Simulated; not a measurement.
All-electron atom: No+ in [Rn] 5f12 7s0.5 7p2.5 (fractional occupations, a model configuration). Calculated with a radial shooting solver on a logarithmic mesh with Libxc functionals: Dirac Kohn-Sham, PBEsol, spin-unpolarised, spherical densities, point nucleus; open shells fill j = l - 1/2 first.

Unscreened Slater integrals over Kohn-Sham orbitals (cm^-1). Large and small components are both included.

| integral | value |
|---|---|
| F0(7p3/2,7p3/2) | 47498 |
| F2(7p3/2,7p3/2) | 26333 |
| F0(7p3/2,7p1/2) | 50813 |
| G2(7p3/2,7p1/2) | 25865 |
| F0(7p3/2,7s1/2) | 53849 |
| G1(7p3/2,7s1/2) | 26790 |
| F0(7p3/2,5f7/2) | 61415 |
| F2(7p3/2,5f7/2) | 9267.6 |
| G2(7p3/2,5f7/2) | 2366.8 |
| G4(7p3/2,5f7/2) | 2115.2 |
| F0(7p1/2,7p1/2) | 55415 |
| F0(7p1/2,7s1/2) | 59911 |
| G1(7p1/2,7s1/2) | 39428 |
| F0(7p1/2,5f7/2) | 70940 |
| G4(7p1/2,5f7/2) | 2824.1 |
| F0(7s1/2,7s1/2) | 66295 |
| F0(7s1/2,5f7/2) | 83872 |
| G3(7s1/2,5f7/2) | 4498.4 |
| F0(5f7/2,5f7/2) | 199910 |
| F2(5f7/2,5f7/2) | 99543 |
| F4(5f7/2,5f7/2) | 65213 |
| F6(5f7/2,5f7/2) | 47980 |

Run time: the calculation behind this took 0.37 s of wall time on one thread (processor not recorded).
